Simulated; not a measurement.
Born–Oppenheimer molecular dynamics of F₃H₃Si (7 atoms, charge 0, multiplicity 1). It starts at the highest image of a converged band. Of that band: Neighbouring images differ by up to 1.6 eV, so the band resolves the path poorly. A vibrational analysis at the climbing image gives one clearly imaginary mode, 1114i cm⁻¹: a first-order saddle point.

Computed with an electronic-structure code, RKS CAM-B3LYP-D4/cc-pVDZ.

| Property | Result |
| --- | --- |
| ensemble | NVE (velocity Verlet) |
| time step | 0.5 fs |
| steps asked | 200 |
| starting velocities drawn for | 300 K |
| seed | 3650 |

First frame:

```xyz
7
Properties=species:S:1:pos:R:3
Si -0.071 0.355 -0.231
F 1.141 -0.354 1.043
F -1.183 0.237 -1.435
F -0.867 1.196 0.905
H 1.040 1.013 -0.931
H 0.343 -1.160 0.638
H -0.403 -1.286 0.010
```

How far do the bonds stretch over the last three quarters of this one trajectory? (Pairs bonded in most of those frames.)


```tsv
bond	mean (Å)	spread (Å)	shortest	longest
Si1–F3	1.641	0.022	1.61	1.68
Si1–F4	1.637	0.044	1.57	1.70
Si1–H5	1.481	0.008	1.47	1.49
Si1–H7	1.485	0.027	1.44	1.54
F2–H6	0.931	0.015	0.91	0.96
```

Mean temperature of the second half: 1707 K. The conserved energy stayed within 0.056 meV per atom of its start (net change -0.027 meV per atom), so the integration is sound. The system heated up, since it started high on the potential surface and ran downhill. A run of 0.1 ps of so small a system gives no equilibrium averages. The orbitals stay closed-shell, which can raise the energy where a bond breaks towards radicals; this wasn't checked here.

Run time: 4.6 min on 2 threads of Arm Neoverse V1, on a shared host, peak memory 0.18 GiB.
